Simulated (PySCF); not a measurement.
Constitutional and geometric isomers with formula CH5BN2. All species are isolated molecules in the gas phase. One relaxed conformer stands for each flexible species; it need not be the lowest. Strings in code marks are SMILES.

All values below come from B3LYP-D3(BJ)/def2-TZVP (PySCF). B3LYP has the VWN-RPA correlation part, as in Gaussian. Excitations are Tamm–Dancoff values on a coarser integration grid. The basis has no diffuse functions, so Rydberg states are missing or too high.

| species | S1 excitation (TDA) (eV) | HOMO (eV) | S1 oscillator strength |
|---|---|---|---|
| `C(N)(=B)N` (N–C–N–H torsion -64°, N–C–N–H torsion -64°) | 1.66 | -4.85 | ___ |
| `C(B=N)N` (N–B–C–N torsion 0°, B–C–N–H torsion -58°) | ___ | ___ | 0.024 |
| `N(BN)=C` (C–N–B–N torsion -91°, N–B–N–H torsion -173°) | 4.23 | -6.58 | 0.000 |
| `N(/[H])=B\NC` (C–N–B–N torsion 81°) | 5.73 | -6.60 | 0.007 |
| `[H]/N=C/NB` (H–B–N–C torsion 0°, B–N–C–N torsion 0°) | 5.19 | -7.65 | ___ |
| `NCN=B` (B–N–C–N torsion -12°, N–C–N–H torsion -177°) | 5.95 | -6.74 | 0.002 |
| `[H]/N=C(/N)B` (H–B–C–N torsion -122°, N–C–N–H torsion 7°) | 3.80 | -6.95 | ___ |
| `N(/[H])=C/BN` (N–C–B–N torsion -180°, C–B–N–H torsion 0°) | ___ | -6.92 | 0.001 |

Complete the blanks.


- `C(N)(=B)N` (N–C–N–H torsion -64°, N–C–N–H torsion -64°), S1 oscillator strength: 0.002
- `C(B=N)N` (N–B–C–N torsion 0°, B–C–N–H torsion -58°), S1 excitation (TDA) (eV): 5.86
- `C(B=N)N` (N–B–C–N torsion 0°, B–C–N–H torsion -58°), HOMO (eV): -6.82
- `[H]/N=C/NB` (H–B–N–C torsion 0°, B–N–C–N torsion 0°), S1 oscillator strength: 0.001
- `[H]/N=C(/N)B` (H–B–C–N torsion -122°, N–C–N–H torsion 7°), S1 oscillator strength: 0.004
- `N(/[H])=C/BN` (N–C–B–N torsion -180°, C–B–N–H torsion 0°), S1 excitation (TDA) (eV): 4.03
